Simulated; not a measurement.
Born–Oppenheimer molecular dynamics of AlClH₄OSi (8 atoms, charge 0, multiplicity 1). It starts at the highest image of a converged band. Of that band: Neighbouring images differ by up to 1.5 eV, so the band resolves the path poorly. A vibrational analysis at the climbing image gives one clearly imaginary mode, 1478i cm⁻¹: a first-order saddle point.

Method: RKS B3LYP-D4/6-31G*.

| Quantity | Value |
| --- | --- |
| ensemble | NVE (velocity Verlet) |
| time step | 0.5 fs |
| steps asked | 200 |
| starting velocities drawn for | 100 K |
| seed | 10812 |

First frame:

```xyz
8
Properties=species:S:1:pos:R:3
Al 0.389 0.140 -0.727
O 0.364 -0.215 1.085
Si -0.153 -0.526 2.672
H -0.681 -1.909 2.771
H 1.011 -0.376 3.580
H -1.212 0.448 3.032
H 1.424 -0.681 0.400
Cl -1.377 1.138 -1.418
```

Q: How far do the bonds stretch over the last three quarters of this one trajectory? (Pairs bonded in most of those frames.)

A: 
```
   bond  mean (Å)  spread (Å)  shortest  longest
Al1–Cl8     2.213       0.058      2.12     2.29
 O2–Si3     1.699       0.024      1.65     1.73
  O2–H7     0.995       0.069      0.88     1.10
 Si3–H4     1.489       0.016      1.46     1.52
 Si3–H5     1.490       0.009      1.47     1.50
 Si3–H6     1.481       0.013      1.46     1.51
```

Mean temperature of the second half: 1023 K. The conserved energy stayed within 0.63 meV per atom of its start (net change 0.18 meV per atom), so the integration is sound. The kinetic energy rose, since the run started high on the potential surface and went downhill. It ends in pieces (AlCl + H4OSi), so much of that is their flight and rotation, not heat. A run of 0.1 ps of so small a system gives no equilibrium averages. The orbitals stay closed-shell, which can raise the energy where a bond breaks towards radicals; this wasn't checked here.

Run time: 13 min on 1 thread of Arm Neoverse V1, on a shared host, peak memory 0.16 GiB.
